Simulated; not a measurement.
Species: the mendelevium ion Md65+. Configuration: [Kr]. All-electron calculation, non-relativistic Kohn-Sham, LB94 model potential, spin-polarised, spherical densities, point nucleus; relativity is left out, which matters for an element this heavy. Program: a radial shooting solver on a logarithmic mesh with Libxc functionals.

Unscreened Slater integrals over Kohn-Sham orbitals (cm^-1). They are taken over the spin-up orbitals.

F0(4p,4p): 692210
F2(4p,4p): 359570
F0(4p,4s): 684780
G1(4p,4s): 456400
F0(4p,3d): 878270
F2(4p,3d): 254300
G1(4p,3d): 81441
G3(4p,3d): 82754
F0(4p,3p): 855230
F2(4p,3p): 279360
G0(4p,3p): 74040
G2(4p,3p): 89762
F0(4s,4s): 678230
F0(4s,3d): 858800
G2(4s,3d): 75916
F0(4s,3p): 837420
G1(4s,3p): 86334
F0(3d,3d): 1614300
F2(3d,3d): 836120
F4(3d,3d): 541210
F0(3d,3p): 1467700
F2(3d,3p): 699600
G1(3d,3p): 719380
G3(3d,3p): 488060
F0(3p,3p): 1382000
F2(3p,3p): 697310

Cost: the calculation behind this needed 0.13 s of wall time on one thread (processor not recorded).
